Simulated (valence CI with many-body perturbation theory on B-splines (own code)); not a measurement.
The numbers below are computed, except where a source is named.
Hyperfine factors and g values of Hs XXXVI

Level of theory: relativistic CI+MBPT: five valence electrons over a frozen Dirac-Fock core [Xe] 4f14, a basis of 7 s, 7 p, 8 d, 6 f, 4 g, 1 h functions for each j, with the one-electron correlation potential Σ1 (screened to all orders), the two-electron term Σ2, the three-electron term Σ3, Breit, model QED; selected single and double excitations, second order for the rest (own B-spline code, finite nucleus).

The last digits are not significant, and no measured levels were compared; by estimate large intervals hold to a few tenths of a per cent, small ones and those within an open d or f shell to about a per cent. The list stops below the first excitations out of the core. Only levels of the ground parity were solved; by the run's estimate the other parity begins above the list, which can be wrong where configurations are misplaced.

A/g_I is the dipole constant over the nuclear g factor μ/I (μ in nuclear magnetons, uniformly magnetised nucleus), B/Q the quadrupole constant per barn. Both hold the static response of the core; the bare values leave it out. Large factors of s and p1/2 electrons are usually good to 5 to 10 %; those of open d and f shells near neutrality can be off by tens of per cent, and small factors of p3/2, d and f electrons come from cancelling terms and can be off by a factor of two or in sign, in half-filled shells by more. B is blank for J = 1/2, where it vanishes, and for nearly pure S terms. Energies count from the lowest level.

Levels are named by their leading jj configuration (3d3/2^4 stands for four electrons in 3d with j = 3/2), which in mixed levels can hold well under half, so a name can repeat and another be missing. Letters in brackets count levels of one name in rising energy.

```
                      Level  E (cm⁻¹)      g  A/g_I (MHz)  A/g_I bare  B/Q (MHz/b)  B/Q bare
      (5d3/2^4 5d5/2) J=5/2         0  1.251         7140       10500        23800     21100
(5d3/2^3 5d5/2^2) J=5/2 [a]    218100  1.334         1790        5470         7180      6120
(5d3/2^3 5d5/2^2) J=7/2 [a]    246140  1.176         9520       11800        29900     27400
(5d3/2^3 5d5/2^2) J=3/2 [a]    249940  1.133        13700       16300        22200     20200
   (5d3/2^3 5d5/2^2) J=11/2    253350  1.099        14300       16300        -5490     -5930
    (5d3/2^3 5d5/2^2) J=9/2    263970  1.135        12100       14300        27600     25100
(5d3/2^3 5d5/2^2) J=5/2 [b]    272240  1.126        12800       15000        -2330     -1960
    (5d3/2^3 5d5/2^2) J=1/2    281590  1.732       -16700       -9450                       
(5d3/2^3 5d5/2^2) J=7/2 [b]    282200  1.063        16400       18200       -33400    -30600
(5d3/2^3 5d5/2^2) J=3/2 [b]    325210  0.807        29300       29100       -31100    -28500
(5d3/2^2 5d5/2^3) J=5/2 [a]    461400  1.342         -154        3130         1040       957
(5d3/2^2 5d5/2^3) J=7/2 [a]    483570  1.215         7550       10200         -484      -445
   (5d3/2^2 5d5/2^3) J=11/2    488310  1.098        13900       15700          203       209
(5d3/2^2 5d5/2^3) J=9/2 [a]    491250  1.148        11200       13400        -1890     -1740
(5d3/2^2 5d5/2^3) J=1/2 [a]    499100  0.430        51500       49100                       
   (5d3/2^2 5d5/2^3) J=13/2    503660  1.073        15400       17100        -46.1     -12.1
(5d3/2^2 5d5/2^3) J=3/2 [a]    505320  1.165        10600       13000        -46.6      -125
(5d3/2^2 5d5/2^3) J=5/2 [b]    506940  1.020        18200       19500        -2130     -1850
(5d3/2^2 5d5/2^3) J=9/2 [b]    522920  1.109        13400       15300          569       536
(5d3/2^2 5d5/2^3) J=7/2 [b]    527050  0.989        20100       21200         -763      -651
(5d3/2^2 5d5/2^3) J=5/2 [c]    529690  1.057        16200       17800         1590      1360
(5d3/2^2 5d5/2^3) J=3/2 [b]    530240  0.870        26400       26600         1900      1820
(5d3/2^2 5d5/2^3) J=1/2 [b]    544750  1.747       -20700      -14200                       
(5d3/2^2 5d5/2^3) J=7/2 [c]    547930  1.034        17600       19100          380       312
(5d3/2^2 5d5/2^3) J=9/2 [c]    567940  1.106        13600       15500         5090      4800
(5d3/2^2 5d5/2^3) J=3/2 [c]    598920  1.185         9330       11800        -4250     -3940
(5d3/2^2 5d5/2^3) J=5/2 [d]    611040  1.183         9400       11900         3900      3690
  (5d3/2 5d5/2^4) J=5/2 [a]    732960  1.261         3780        6380        -8630     -7510
  (5d3/2 5d5/2^4) J=7/2 [a]    756160  1.187         9150       11600       -32000    -29300
  (5d3/2 5d5/2^4) J=3/2 [a]    761330  1.026        16400       17200       -22800    -20800
     (5d3/2 5d5/2^4) J=11/2    763580  1.079        14800       16500         5240      5730
      (5d3/2 5d5/2^4) J=9/2    776630  1.121        12500       14500       -31200    -28400
  (5d3/2 5d5/2^4) J=5/2 [b]    786710  1.114        12900       14800         4610      4140
  (5d3/2 5d5/2^4) J=7/2 [b]    794040  1.027        17500       18700        36300     33300
      (5d3/2 5d5/2^4) J=1/2    806120  1.414        -9230       -7030                       
  (5d3/2 5d5/2^4) J=3/2 [b]    847040  0.854        28300       28700        34200     31500
```

The calculation behind this took 5.2 min of wall time on one thread of Arm Neoverse V1. The host was shared with other jobs.
